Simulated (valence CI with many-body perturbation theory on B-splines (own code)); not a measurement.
Energy levels of Mt²⁷⁺

Level of theory: valence CI with perturbative core correlation (CI+MBPT): four valence electrons over a frozen Dirac-Fock core [Xe] 4f14 5d10, radial functions for each j: 7 s, 7 p, 7 d, 7 f, 4 g, 2 h, with the one-electron correlation potential Σ1 (screened to all orders), the two-electron term Σ2, the three-electron term Σ3, Breit, model QED; selected single and double excitations, second order for the rest, scaled by the run's own slope (own B-spline code, finite nucleus).

No measured spectrum was set against this ion. As an estimate, large intervals hold to a few tenths of a per cent, small ones and those within an open d or f shell to about a per cent. The start configuration was taken from a lighter ion of the sequence.

Levels 181 to 193 of 193, with energies above the lowest level, (5f5/2^3 6s) J=4. "Leading %" is the weight of the configuration and term that name the level; weights of strongly mixed levels are sums over their largest components and can fall short. In the jj column 3d3/2^4 stands for four electrons in 3d with j = 3/2. Lifetimes count E1, E2, E3, M1 and M2 decay at the calculated energies, and are blank where another channel may lead or the interval is too uncertain; long ones can be off by a factor of two.

```tsv
No.	Configuration	Term	J	E (cm⁻¹)	Leading %	Second component	Leading jj	Lifetime
181	5f⁴	³D	1	237440	61	26 % 5f⁴ ³P	5f5/2 5f7/2^3 (88 %)	587 ns
182	5f⁴	¹F	3	237560	55	27 % 5f⁴ ³D	5f5/2 5f7/2^3 (91 %)	2.07 μs
183	5f³6s	³F°	2	243050	74	12 % 5f³6s ³D°	5f7/2^3 6s (58 %)	1.76 μs
184	5f⁴	³F	2	243570	40	28 % 5f⁴ ³P	5f5/2 5f7/2^3 (45 %)	3.30 μs
185	5f³6s	³F°	3	245070	57	27 % 5f³6s ¹F°	5f7/2^3 6s (51 %)	1.45 μs
186	5f³6s	³F°	4	249560	65	14 % 5f³6s ¹G°	5f7/2^3 6s (83 %)	2.24 μs
187	5f⁴	¹H	5	249870	38	27 % 5f⁴ ³G	5f7/2^4 (63 %)	1.32 μs
188	5f⁴	³F	2	249980	25	25 % 5f⁴ ¹D	5f7/2^4 (61 %)	1.88 μs
189	5f⁴	³P	0	253950	59	29 % 5f⁴ ¹S	5f5/2 5f7/2^3 (61 %)	793 ns
190	5f⁴	¹G	4	257480	60	18 % 5f⁴ ³F	5f5/2 5f7/2^3 (38 %)	826 ns
191	5f³6s	¹F°	3	258800	61	13 % 5f³6s ³G°	5f7/2^3 6s (76 %)	1.07 μs
192	5f⁴	³F	3	264160	72	14 % 5f⁴ ³D	5f5/2 5f7/2^3 (97 %)	1.69 μs
193	5f⁴	¹I	6	268180	72	16 % 5f⁴ ³H	5f5/2 5f7/2^3 (85 %)	1.69 μs
```

Where two levels of one J and parity lie close, their mixing, g and order are uncertain.

Cost: the calculation behind this took 4.1 min on one thread of Intel Xeon at 2.3 GHz. The host was shared with other jobs, which can slow a run.
